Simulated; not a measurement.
Ionisation ladder of plutonium, from Pu88+ to Pu93+. Each ion is in the ground configuration listed by NIST, and IE = E(next ion) - E(this ion), with E = 0 for the bare nucleus. All-electron calculation, non-relativistic Kohn-Sham, LDA (Slater exchange, Perdew-Wang correlation), spin-unpolarised, spherical densities, point nucleus; relativity is left out, which matters for an element this heavy. Program: a radial shooting solver on a logarithmic mesh with Libxc functionals.

| species | configuration | E (hartree) | IE, Delta-SCF (eV) | IE, NIST (eV) | kind | error (eV) |
|---|---|---|---|---|---|---|
| Pu88+ | [He] 2s2 2p2 | -12938.8978 | 27676 | 32800 | theory | -5123.9 |
| Pu89+ | [He] 2s2 2p1 | -11921.8216 | 28096 | 33400 | theory | -5303.5 |
| Pu90+ | [He] 2s2 | -10889.2947 | 28682 | 34100 | theory | -5418.1 |
| Pu91+ | [He] 2s1 | -9835.2540 | 29004 | 34626 | theory | -5621.8 |
| Pu92+ | [He] | -8769.3754 | 118658 | 136305 | theory | -17647.5 |
| Pu93+ | 1s1 | -4408.7897 | 119969 | 138640 | theory | -18670.9 |

Reference values: NIST Atomic Spectra Database (exp. = measured, semi-emp. = semi-empirical, theory = theoretical value adopted there). Errors are taken from the NIST values before rounding. The ionisation energy per charge of the ion left behind rises most, in proportion, at Pu92+ ([He]), from 315.26 to 1275.9 eV. Relativity is left out here, which matters for elements this heavy. Spin polarisation and multiplet splitting are left out, so open shells lie too high by an amount that depends on their filling.

Beside tabulated values, note that spin-unpolarised runs miss the spin-polarisation part of the exchange energy of open shells.

Time and hardware: 6 timed runs behind this needed 0.02 to 0.03 s of wall time each (median 0.02 s), on one thread (processor not recorded).
